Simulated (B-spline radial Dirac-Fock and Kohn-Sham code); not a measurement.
These are calculated numbers from an atomic code on a B-spline grid; the model is relaxed Dirac-Fock hole states (ΔSCF) with Breit and QED corrections and a finite nucleus. Free atoms and ions in their tabulated ground configurations, energies from the vacuum level.

Q: Order these levels by binding energy, lowest first.
A. Fr⁶⁺ 4f5/2
B. Fl 5d5/2
C. Md⁺ 5p1/2
D. In⁵⁺ 4s
E. Zr⁵⁺ 3p1/2
F. Md⁶⁺ 5p3/2

A: D (208.9 eV), B (319.8 eV), A (336.6 eV), F (386.8 eV), C (400.6 eV), E (423.3 eV).
